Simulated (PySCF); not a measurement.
**How the electrostatic solvation energy scales with the dielectric constant**

System: 2-chlorophenyl cation, C₆H₄Cl, charge +1, singlet, geometry from GFN2-xTB (a state made from the parent by changing its charge). Level: HF/6-31G in PySCF. Sums are taken with unrounded values, so a last digit can differ.

IEF-PCM at a fixed geometry gives E(solvent) - E(gas) = -56.88 kcal/mol in water (ε = 78.3553). Other solvents: tetrahydrofuran (ε = 7.4257), n-hexane (ε = 1.8819).

### Question
Estimate the other solvents by scaling with f(ε) = 1 - 1/ε (Born, for a charge).

### Answer
f = 0.9872 for water; each estimate is -56.88 × f(ε)/0.9872.
| solvent | f(ε) | estimate (kcal/mol) | IEF-PCM run (kcal/mol) |
|---|---|---|---|
| tetrahydrofuran | 0.8653 | -49.86 | -49.61 |
| n-hexane | 0.4686 | -27.00 | -26.51 |
A sphere with this energy has the Born radius q²f/(2|ΔE|) = 2.88 Å. Cavity and dispersion terms are in neither column.
